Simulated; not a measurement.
Values are calculated unless marked as measured or tabulated.
All-electron atom: Mt XXXVI in [Kr] 4d10 4f14 5s2 5p(1/2: 1, 3/2: 4) 5d(3/2: 4, 5/2: 3) (not the ground configuration). Code: a radial shooting solver on a logarithmic mesh with Libxc functionals. Model: Dirac Kohn-Sham, relativistic LDA (MacDonald-Vosko exchange, VWN5 correlation), spin-unpolarised, spherical densities, finite nucleus; Fermi nuclear charge, rms radius 6.02 fm (estimated from 0.836 A^(1/3) + 0.57 fm).

Spin-orbit splittings of the eigenvalues, e(l+1/2) - e(l-1/2), with zeta = 2 splitting/(2l+1) and mean radii in bohr:

\begin{tabular}{lrrrrr}
shell & occ. & splitting (eV) & zeta (eV) & <r> j=l-1/2 & <r> j=l+1/2 \\ \hline
2p & 6 & 9117 & 6078 & 0.03344 & 0.04621 \\
3p & 6 & 2199 & 1466 & 0.1043 & 0.1269 \\
3d & 10 & 392.4 & 156.9 & 0.1083 & 0.1145 \\
4p & 6 & 629.9 & 419.9 & 0.2359 & 0.2768 \\
4d & 10 & 106.6 & 42.65 & 0.2676 & 0.2786 \\
4f & 14 & 31.72 & 9.063 & 0.2565 & 0.2615 \\
5p & 5 & 203.1 & 135.4 & 0.4660 & 0.5303 \\
5d & 7 & 33.93 & 13.57 & 0.5439 & 0.5602 \\
\end{tabular}

The calculation behind this needed 0.11 s on one thread (processor not recorded).
